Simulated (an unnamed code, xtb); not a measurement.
System: MoH, charge 0, multiplicity 6. The spin state was set by rule; other spins were not relaxed. SMILES: [MoH]

Atoms: Mo1, H2. Bonds: Mo1-H2.

Optimised bond lengths (Å) and angles (degrees) at several levels: GFN-FF with xtb; GFN1-xTB with xtb; HF/def2-TZVP with the unnamed code; PBE/def2-TZVP with the unnamed code; r2SCAN/def2-TZVP with the unnamed code; wB97X-V/def2-TZVP with the unnamed code; MP2/def2-TZVP with the unnamed code.

| coordinate | GFN-FF | GFN1-xTB | HF/def2-TZVP | PBE/def2-TZVP | r2SCAN/def2-TZVP | wB97X-V/def2-TZVP | MP2/def2-TZVP |
|---|---|---|---|---|---|---|---|
| Mo1-H2 | 1.565 | 1.596 | 1.779 | 1.713 | 1.715 | [?] | 1.718 |

Problem. Fill in the missing entries.

Solution. 
- Mo1-H2, wB97X-V/def2-TZVP: 1.722
